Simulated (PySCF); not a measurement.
hydrogen peroxide (H2O2), singlet, at a GFN2-xTB geometry that is trans-planar, whereas the real molecule's equilibrium structure is twisted about the O-O bond.

PySCF was given this input:
```python
from pyscf import gto, scf, dft

mol = gto.M(
    atom='''
O    -0.023120    0.709965   -0.012564
O     0.023120   -0.709965    0.012564
H     0.913898    0.942485   -0.032627
H    -0.913898   -0.942485    0.032627
''',
    basis='cc-pvdz',
    charge=0,
    spin=0,
    verbose=4,
)

mf = dft.RKS(mol)
mf.xc = 'b3lyp'
mf.kernel()
```

Problem. Predict the Mulliken (on the basis functions themselves) charges in atom order from B3LYP/cc-pVDZ (PySCF).

Solution. O1 -0.18, O2 -0.18, H3 0.18, H4 0.18

Problem. Estimate the HOMO-LUMO gap that B3LYP/cc-pVDZ returns for this input.

Solution. 7.42 eV

Problem. What is the computed nuclear repulsion energy (B3LYP/cc-pVDZ)?

Solution. 37.3135 Eh

Problem. Estimate the HOMO energy that B3LYP/cc-pVDZ returns for this input.

Solution. -6.41 eV
